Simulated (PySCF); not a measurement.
Relativistic effects on the NMR shieldings of SMILES [CH3][Pd]([CH3])(<-[P](F)(F)F)<-[P](F)(F)F, C2H6F6P2Pd

Geometry:
| atom | x (Å) | y (Å) | z (Å) |
| --- | --- | --- | --- |
| Pd1 | -0.007 | 0.002 | -0.015 |
| C2 | 2.120 | -0.056 | -0.053 |
| H3 | 2.509 | 0.527 | 0.796 |
| H4 | 2.451 | 0.418 | -0.990 |
| H5 | 2.586 | -1.051 | -0.004 |
| P6 | -0.104 | 2.193 | 0.095 |
| F7 | 1.202 | 3.083 | 0.082 |
| F8 | -0.789 | 2.819 | 1.373 |
| F9 | -0.907 | 2.965 | -1.023 |
| C10 | -2.131 | 0.055 | -0.003 |
| H11 | -2.498 | -0.560 | 0.833 |
| H12 | -2.485 | -0.388 | -0.947 |
| H13 | -2.597 | 1.047 | 0.092 |
| P14 | 0.104 | -2.191 | -0.041 |
| F15 | 0.856 | -2.890 | 1.156 |
| F16 | 0.857 | -2.880 | -1.245 |
| F17 | -1.195 | -3.093 | -0.046 |

[PySCF integrals, density fitting: GIAO shieldings; PBE0/pcSseg-1 (x2c-TZVPall-2c with s functions decontracted on Pd), gas phase, finite nuclei, structure from PBE0-D3(BJ)/def2-SVP]

Equivalent atoms are averaged.

Isotropic shieldings, SFX2C-1e:
```
               atoms  σ (ppm)
                 Pd1     1098
F7/F8/F9/F15/F16/F17    203.8
              C2/C10    191.2
H3/H4/H5/H11/H12/H13    31.29
```

Problem. What does spin–orbit coupling add to each value?

Solution. 
```csv
atoms,place against the nearest atom past Zn,spin change,"σ, full (ppm)"
Pd1,itself,+671,1769
F7/F8/F9/F15/F16/F17,2 bonds away,+3.3,207.1
C2/C10,bonded,+5.2,196.5
H3/H4/H5/H11/H12/H13,2 bonds away,-0.01,31.29
```

Spin change: spin–orbit X2C less spin-free X2C; at a heavy nucleus it also holds the spin-dependent field terms, which shield all compounds of the element alike (a few ppm at F already). Among H and C the largest spin change is at C2/C10 (bonded): shielded by 5.2 ppm, so its chemical shift falls against a spin-free estimate.

Problem. How much does spin–orbit coupling lower the total energy, and what happens to the HOMO–LUMO gap?

Solution. With screened-nuclear spin–orbit coupling the energy falls by 13.0 eV, nearly all of it in the cores of the heavy atoms; the gap stays at 5.11 eV.

Run times: of two timed runs behind this (inputs of 17 atoms), the shorter needed 2.3 min of wall time and the longer 8.1 min, on one thread of Intel Xeon 6975P-C. The hosts were shared with other jobs.
